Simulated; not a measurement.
**Nudged elastic band run: Cl3H3O2Sn**

Input:

```yaml
crystal:
  periodic: [false, false, false]
  atoms:
    - { symbol: Sn, position_ang: [-0.198434, -0.106899, 0.002848] }
    - { symbol: O, position_ang: [0.012752, 0.067054, 2.018606] }
    - { symbol: H, position_ang: [-0.8696, 0.140178, 2.443627] }
    - { symbol: Cl, position_ang: [1.960487, -0.510058, -0.850459] }
    - { symbol: Cl, position_ang: [-1.324392, 1.753338, -0.900715] }
    - { symbol: O, position_ang: [-1.394699, -1.672281, -0.356053] }
    - { symbol: H, position_ang: [-0.850651, -2.488049, -0.409416] }
    - { symbol: Cl, position_ang: [1.727202, 2.565041, 1.67578] }
    - { symbol: H, position_ang: [1.023534, 1.528573, 2.119884] }
basis:
  gaussian: { orbitals: def2-SVP }
hamiltonian:
  xc: blyp
  dispersion: d4
neb:
  order_check: false
  images: 5
  f_tol: 0.03
  max_iterations: 60
  final_atoms:
    - { symbol: Sn, position_ang: [0.49778968, 0.16663269, -0.28037568] }
    - { symbol: O, position_ang: [-0.78350674, 0.1476174, 2.14373087] }
    - { symbol: H, position_ang: [-1.42797803, 0.85599253, 1.93003395] }
    - { symbol: Cl, position_ang: [1.58245222, 0.02411261, -2.37956088] }
    - { symbol: Cl, position_ang: [-1.27897029, 1.74785956, -0.58233161] }
    - { symbol: O, position_ang: [-0.05231057, -1.71457171, 0.0911347] }
    - { symbol: H, position_ang: [-0.49940995, -1.66523384, 0.96696618] }
    - { symbol: Cl, position_ang: [2.11867275, 1.11076842, 1.2139664] }
    - { symbol: H, position_ang: [-0.07054008, 0.60371935, 2.64053807] }
  initial_path:
    images:
      - { positions_ang: [[-0.198434, -0.106899, 0.002848], [0.012752, 0.067054, 2.018606], [-0.8696, 0.140178, 2.443627], [1.960487, -0.510058, -0.850459], [-1.324392, 1.753338, -0.900715], [-1.394699, -1.672281, -0.356053], [-0.850651, -2.488049, -0.409416], [1.727202, 2.565041, 1.67578], [1.023534, 1.528573, 2.119884]] }
      - { positions_ang: [[-0.13039805, -0.07662768, 0.00314182], [0.00306292, 0.05883184, 2.11669887], [-0.88965881, 0.01744138, 2.51183701], [2.06892494, -0.35413434, -0.82586866], [-1.25498137, 1.8130606, -0.88683974], [-1.23506543, -1.65788627, -0.44308178], [-1.02678312, -2.34997152, -0.21881295], [1.62641508, 2.42485004, 1.38963553], [0.92468284, 1.40133295, 2.09739191]] }
      - { positions_ang: [[-0.0623621, -0.04635637, 0.00343565], [-0.00662616, 0.05060968, 2.21479174], [-0.90971762, -0.10529524, 2.58004701], [2.17736289, -0.19821067, -0.80127832], [-1.18557074, 1.8727832, -0.87296448], [-1.07543186, -1.64349153, -0.53011056], [-1.20291524, -2.21189403, -0.02820989], [1.52562816, 2.28465907, 1.10349105], [0.82583168, 1.27409291, 2.07489982]] }
      - { positions_ang: [[0.00567385, -0.01608505, 0.00372947], [-0.01631525, 0.04238752, 2.3128846], [-0.92977643, -0.22803186, 2.64825702], [2.28580083, -0.04228701, -0.77668798], [-1.11616011, 1.93250579, -0.85908923], [-0.91579829, -1.6290968, -0.61713934], [-1.37904737, -2.07381655, 0.16239316], [1.42484123, 2.14446811, 0.81734658], [0.72698052, 1.14685286, 2.05240773]] }
      - { positions_ang: [[0.16971246, 0.04482086, -0.09097225], [-0.27204574, 0.07746414, 2.25650003], [-1.09584363, 0.1333096, 2.40884933], [2.0513513, -0.0201538, -1.31097895], [-1.17043017, 1.87095705, -0.76683669], [-0.62796905, -1.65758844, -0.38104799], [-1.08583489, -1.93762231, 0.43058417], [1.6561184, 1.79990155, 0.94955318], [0.46114032, 0.96580836, 2.24845117]] }
      - { positions_ang: [[0.33375107, 0.10572678, -0.18567396], [-0.52777624, 0.11254077, 2.20011545], [-1.26191083, 0.49465106, 2.16944164], [1.81690176, 0.0019794, -1.84526991], [-1.22470023, 1.8094083, -0.67458415], [-0.34013981, -1.68608008, -0.14495665], [-0.79262242, -1.80142808, 0.69877517], [1.88739558, 1.45533499, 1.08175979], [0.19530012, 0.78476385, 2.44449462]] }
      - { positions_ang: [[0.49778968, 0.16663269, -0.28037568], [-0.78350674, 0.1476174, 2.14373087], [-1.42797803, 0.85599253, 1.93003395], [1.58245222, 0.02411261, -2.37956088], [-1.27897029, 1.74785956, -0.58233161], [-0.05231057, -1.71457171, 0.0911347], [-0.49940995, -1.66523384, 0.96696618], [2.11867275, 1.11076842, 1.2139664], [-0.07054008, 0.60371935, 2.64053807]] }
```

Launched with:

```bash
$ dft run input.yaml --threads 4 --pin off --max-ram 5120MiB --backend cpu --events-out ev --progress --plain --runs-dir out
```

Output, in part (warnings, iteration lines):

```
NEB end point (image 0): max|allowed force component| = 1.393e-2 eV/Å (the criterion of neb.relax_end_points is 1.000e-2)
NEB end point (image 6): max|allowed force component| = 2.121e-2 eV/Å (the criterion of neb.relax_end_points is 1.000e-2)
NEB iter   1: max|band force component| = 2.241e1 eV/Å  barrier→ = 2.5555 eV  barrier← = 3.4986 eV  Δτ_max = 0.1994 Å  (225 SCF iters)
NEB iter   2: max|band force component| = 2.013e0 eV/Å  barrier→ = 1.0385 eV  barrier← = 1.9816 eV  Δτ_max = 0.2000 Å  (170 SCF iters)
NEB iter   3: max|band force component| = 1.552e0 eV/Å  barrier→ = 0.4703 eV  barrier← = 1.4134 eV  Δτ_max = 0.2000 Å  (158 SCF iters)
NEB iter   4: max|band force component| = 2.697e0 eV/Å  barrier→ = 0.2082 eV  barrier← = 1.1513 eV  Δτ_max = 0.0992 Å  (161 SCF iters)
NEB iter   5: max|band force component| = 8.713e-1 eV/Å  barrier→ = 0.1903 eV  barrier← = 1.1334 eV  Δτ_max = 0.1948 Å  (146 SCF iters)
NEB iter   6: max|band force component| = 9.753e-1 eV/Å  barrier→ = 0.1841 eV  barrier← = 1.1272 eV  Δτ_max = 0.0987 Å  (156 SCF iters)
NEB iter   7: max|band force component| = 5.095e-1 eV/Å  barrier→ = 0.1753 eV  barrier← = 1.1185 eV  Δτ_max = 0.1000 Å  (145 SCF iters)
NEB iter   8: max|band force component| = 2.869e-1 eV/Å  barrier→ = 0.1551 eV  barrier← = 1.0982 eV  CI = image 2  Δτ_max = 0.0973 Å  (144 SCF iters)
NEB iter   9: max|band force component| = 1.307e-1 eV/Å  barrier→ = 0.1602 eV  barrier← = 1.1034 eV  CI = image 2  Δτ_max = 0.1916 Å  (146 SCF iters)
NEB iter  10: max|band force component| = 2.664e-1 eV/Å  barrier→ = 0.1464 eV  barrier← = 1.0896 eV  CI = image 2  Δτ_max = 0.1011 Å  (154 SCF iters)
NEB iter  11: max|band force component| = 3.141e-1 eV/Å  barrier→ = 0.1352 eV  barrier← = 1.0783 eV  CI = image 2  Δτ_max = 0.0505 Å  (147 SCF iters)
NEB iter  12: max|band force component| = 2.730e-1 eV/Å  barrier→ = 0.1295 eV  barrier← = 1.0727 eV  CI = image 2  Δτ_max = 0.0504 Å  (145 SCF iters)
NEB iter  13: max|band force component| = 1.465e-1 eV/Å  barrier→ = 0.1241 eV  barrier← = 1.0673 eV  CI = image 2  Δτ_max = 0.0504 Å  (147 SCF iters)
NEB iter  14: max|band force component| = 1.614e-1 eV/Å  barrier→ = 0.1191 eV  barrier← = 1.0622 eV  CI = image 2  Δτ_max = 0.0251 Å  (144 SCF iters)
NEB iter  15: max|band force component| = 1.177e-1 eV/Å  barrier→ = 0.1167 eV  barrier← = 1.0599 eV  CI = image 2  Δτ_max = 0.0250 Å  (143 SCF iters)
NEB iter  16: max|band force component| = 1.088e-1 eV/Å  barrier→ = 0.1146 eV  barrier← = 1.0577 eV  CI = image 2  Δτ_max = 0.0250 Å  (143 SCF iters)
NEB iter  17: max|band force component| = 1.036e-1 eV/Å  barrier→ = 0.1125 eV  barrier← = 1.0556 eV  CI = image 2  Δτ_max = 0.0501 Å  (143 SCF iters)
NEB iter  18: max|band force component| = 1.010e-1 eV/Å  barrier→ = 0.1089 eV  barrier← = 1.0520 eV  CI = image 2  Δτ_max = 0.0503 Å  (141 SCF iters)
NEB iter  19: max|band force component| = 1.479e-1 eV/Å  barrier→ = 0.1058 eV  barrier← = 1.0489 eV  CI = image 2  Δτ_max = 0.0251 Å  (141 SCF iters)
NEB iter  20: max|band force component| = 7.348e-2 eV/Å  barrier→ = 0.1045 eV  barrier← = 1.0477 eV  CI = image 2  Δτ_max = 0.0500 Å  (138 SCF iters)
NEB iter  21: max|band force component| = 7.517e-2 eV/Å  barrier→ = 0.1024 eV  barrier← = 1.0456 eV  CI = image 2  Δτ_max = 0.0251 Å  (141 SCF iters)
NEB iter  22: max|band force component| = 5.963e-2 eV/Å  barrier→ = 0.1016 eV  barrier← = 1.0447 eV  CI = image 2  Δτ_max = 0.0251 Å  (140 SCF iters)
NEB iter  23: max|band force component| = 5.367e-2 eV/Å  barrier→ = 0.1009 eV  barrier← = 1.0440 eV  CI = image 2  Δτ_max = 0.0501 Å  (136 SCF iters)
NEB iter  24: max|band force component| = 5.788e-2 eV/Å  barrier→ = 0.0998 eV  barrier← = 1.0429 eV  CI = image 2  Δτ_max = 0.0993 Å  (142 SCF iters)
NEB iter  25: max|band force component| = 8.490e-2 eV/Å  barrier→ = 0.0991 eV  barrier← = 1.0423 eV  CI = image 2  Δτ_max = 0.0496 Å  (148 SCF iters)
NEB iter  26: max|band force component| = 9.847e-2 eV/Å  barrier→ = 0.0988 eV  barrier← = 1.0419 eV  CI = image 2  Δτ_max = 0.0502 Å  (145 SCF iters)
NEB iter  27: max|band force component| = 1.023e-1 eV/Å  barrier→ = 0.0986 eV  barrier← = 1.0418 eV  CI = image 2  Δτ_max = 0.0251 Å  (143 SCF iters)
NEB iter  28: max|band force component| = 1.086e-1 eV/Å  barrier→ = 0.0986 eV  barrier← = 1.0417 eV  CI = image 2  Δτ_max = 0.0250 Å  (140 SCF iters)
NEB iter  29: max|band force component| = 9.611e-2 eV/Å  barrier→ = 0.0985 eV  barrier← = 1.0416 eV  CI = image 2  Δτ_max = 0.0249 Å  (138 SCF iters)
NEB iter  30: max|band force component| = 7.336e-2 eV/Å  barrier→ = 0.0984 eV  barrier← = 1.0416 eV  CI = image 2  Δτ_max = 0.0250 Å  (131 SCF iters)
NEB iter  31: max|band force component| = 8.036e-2 eV/Å  barrier→ = 0.0984 eV  barrier← = 1.0416 eV  CI = image 2  Δτ_max = 0.0252 Å  (132 SCF iters)
NEB iter  32: max|band force component| = 8.626e-2 eV/Å  barrier→ = 0.0984 eV  barrier← = 1.0416 eV  CI = image 2  Δτ_max = 0.0250 Å  (132 SCF iters)
NEB iter  33: max|band force component| = 8.957e-2 eV/Å  barrier→ = 0.0984 eV  barrier← = 1.0416 eV  CI = image 2  Δτ_max = 0.0249 Å  (130 SCF iters)
NEB iter  34: max|band force component| = 8.787e-2 eV/Å  barrier→ = 0.0984 eV  barrier← = 1.0415 eV  CI = image 2  Δτ_max = 0.0250 Å  (131 SCF iters)
NEB iter  35: max|band force component| = 9.199e-2 eV/Å  barrier→ = 0.0984 eV  barrier← = 1.0415 eV  CI = image 2  Δτ_max = 0.0498 Å  (131 SCF iters)
NEB iter  36: max|band force component| = 1.034e-1 eV/Å  barrier→ = 0.0984 eV  barrier← = 1.0415 eV  CI = image 2  Δτ_max = 0.0992 Å  (135 SCF iters)
NEB iter  37: max|band force component| = 1.335e-1 eV/Å  barrier→ = 0.0984 eV  barrier← = 1.0415 eV  CI = image 2  Δτ_max = 0.0987 Å  (138 SCF iters)
NEB iter  38: max|band force component| = 1.326e-1 eV/Å  barrier→ = 0.0984 eV  barrier← = 1.0415 eV  CI = image 2  Δτ_max = 0.1026 Å  (136 SCF iters)
NEB iter  39: max|band force component| = 1.545e-1 eV/Å  barrier→ = 0.0984 eV  barrier← = 1.0415 eV  CI = image 2  Δτ_max = 0.1005 Å  (130 SCF iters)
NEB iter  40: max|band force component| = 1.420e-1 eV/Å  barrier→ = 0.0984 eV  barrier← = 1.0415 eV  CI = image 2  Δτ_max = 0.1010 Å  (128 SCF iters)
NEB iter  41: max|band force component| = 1.731e-1 eV/Å  barrier→ = 0.0984 eV  barrier← = 1.0415 eV  CI = image 2  Δτ_max = 0.0500 Å  (128 SCF iters)
NEB iter  42: max|band force component| = 2.051e-1 eV/Å  barrier→ = 0.0984 eV  barrier← = 1.0415 eV  CI = image 2  Δτ_max = 0.0250 Å  (121 SCF iters)
NEB iter  43: max|band force component| = 1.538e-1 eV/Å  barrier→ = 0.0984 eV  barrier← = 1.0415 eV  CI = image 2  Δτ_max = 0.0249 Å  (120 SCF iters)
NEB iter  44: max|band force component| = 1.156e-1 eV/Å  barrier→ = 0.0984 eV  barrier← = 1.0415 eV  CI = image 2  Δτ_max = 0.0499 Å  (116 SCF iters)
NEB iter  45: max|band force component| = 6.783e-2 eV/Å  barrier→ = 0.0984 eV  barrier← = 1.0415 eV  CI = image 2  Δτ_max = 0.1006 Å  (119 SCF iters)
NEB iter  46: max|band force component| = 1.236e-1 eV/Å  barrier→ = 0.0984 eV  barrier← = 1.0415 eV  CI = image 2  Δτ_max = 0.0501 Å  (127 SCF iters)
NEB iter  47: max|band force component| = 1.686e-1 eV/Å  barrier→ = 0.0984 eV  barrier← = 1.0415 eV  CI = image 2  Δτ_max = 0.0250 Å  (121 SCF iters)
NEB iter  48: max|band force component| = 1.134e-1 eV/Å  barrier→ = 0.0984 eV  barrier← = 1.0415 eV  CI = image 2  Δτ_max = 0.0250 Å  (119 SCF iters)
NEB iter  49: max|band force component| = 8.257e-2 eV/Å  barrier→ = 0.0984 eV  barrier← = 1.0415 eV  CI = image 2  Δτ_max = 0.0250 Å  (120 SCF iters)
NEB iter  50: max|band force component| = 5.651e-2 eV/Å  barrier→ = 0.0984 eV  barrier← = 1.0415 eV  CI = image 2  Δτ_max = 0.0500 Å  (119 SCF iters)
NEB iter  51: max|band force component| = 6.612e-2 eV/Å  barrier→ = 0.0984 eV  barrier← = 1.0415 eV  CI = image 2  Δτ_max = 0.0500 Å  (124 SCF iters)
NEB iter  52: max|band force component| = 6.968e-2 eV/Å  barrier→ = 0.0984 eV  barrier← = 1.0415 eV  CI = image 2  Δτ_max = 0.0500 Å  (123 SCF iters)
NEB iter  53: max|band force component| = 7.535e-2 eV/Å  barrier→ = 0.0984 eV  barrier← = 1.0415 eV  CI = image 2  Δτ_max = 0.0501 Å  (121 SCF iters)
NEB iter  54: max|band force component| = 7.713e-2 eV/Å  barrier→ = 0.0984 eV  barrier← = 1.0415 eV  CI = image 2  Δτ_max = 0.0250 Å  (120 SCF iters)
NEB iter  55: max|band force component| = 6.527e-2 eV/Å  barrier→ = 0.0984 eV  barrier← = 1.0415 eV  CI = image 2  Δτ_max = 0.0251 Å  (122 SCF iters)
NEB iter  56: max|band force component| = 6.107e-2 eV/Å  barrier→ = 0.0984 eV  barrier← = 1.0415 eV  CI = image 2  Δτ_max = 0.0251 Å  (119 SCF iters)
NEB iter  57: max|band force component| = 3.836e-2 eV/Å  barrier→ = 0.0984 eV  barrier← = 1.0415 eV  CI = image 2  Δτ_max = 0.0251 Å  (119 SCF iters)
NEB iter  58: max|band force component| = 7.239e-2 eV/Å  barrier→ = 0.0984 eV  barrier← = 1.0415 eV  CI = image 2  Δτ_max = 0.0125 Å  (120 SCF iters)
NEB iter  59: max|band force component| = 3.543e-2 eV/Å  barrier→ = 0.0984 eV  barrier← = 1.0415 eV  CI = image 2  Δτ_max = 0.0252 Å  (120 SCF iters)
NEB iter  60: max|band force component| = 2.635e-1 eV/Å  barrier→ = 0.0984 eV  barrier← = 1.0415 eV  CI = image 2  Δτ_max = 0.0125 Å  (113 SCF iters)
Error: NEB band did not converge after 60 iterations: max|band force component| = 2.63e-1 eV/Å (threshold 3.0e-2); raise `neb.max_iterations` in a new run, which can start from the last band evaluated (`neb.initial_path`, with `crystal.atoms` and `neb.final_atoms` set to its first and last images), …
```

It did not converge within its limit. The band didn't meet its force threshold, so its energies are provisional: the largest band force was still 0.26 eV/Å, and over the last iterations the top stayed at 0.10 eV. Neighbouring images lie up to 1.7 Å apart, so the band is torn or far too coarse. The orbitals stay closed-shell, which can raise the energy where a bond breaks towards radicals; this wasn't checked here.

Final band (atoms are numbered from 1 in the order of the input):

```json
{"image": "0", "path coordinate (Å)": "0.00", "energy (eV)": "0.000", "Sn1–O2 (Å)": "2.03", "Cl8–H9 (Å)": "1.33", "Sn1–Cl8 (Å)": "3.69"}
{"image": "1", "path coordinate (Å)": "0.48", "energy (eV)": "0.023", "Sn1–O2 (Å)": "2.04", "Cl8–H9 (Å)": "1.35", "Sn1–Cl8 (Å)": "3.32"}
{"image": "2", "path coordinate (Å)": "0.96", "energy (eV)": "0.098", "Sn1–O2 (Å)": "2.10", "Cl8–H9 (Å)": "1.46", "Sn1–Cl8 (Å)": "2.92"}
{"image": "3", "path coordinate (Å)": "2.65", "energy (eV)": "-0.720", "Sn1–O2 (Å)": "2.38", "Cl8–H9 (Å)": "2.46", "Sn1–Cl8 (Å)": "2.43"}
{"image": "4", "path coordinate (Å)": "4.34", "energy (eV)": "-0.946", "Sn1–O2 (Å)": "2.43", "Cl8–H9 (Å)": "3.62", "Sn1–Cl8 (Å)": "2.37"}
{"image": "5", "path coordinate (Å)": "6.03", "energy (eV)": "-0.766", "Sn1–O2 (Å)": "2.62", "Cl8–H9 (Å)": "3.46", "Sn1–Cl8 (Å)": "2.38"}
{"image": "6", "path coordinate (Å)": "7.72", "energy (eV)": "-0.943", "Sn1–O2 (Å)": "2.74", "Cl8–H9 (Å)": "2.66", "Sn1–Cl8 (Å)": "2.40"}
```

Time of the run: 6 min on 4 threads of Arm Neoverse V2, on a shared host, peak memory 0.19 GiB.
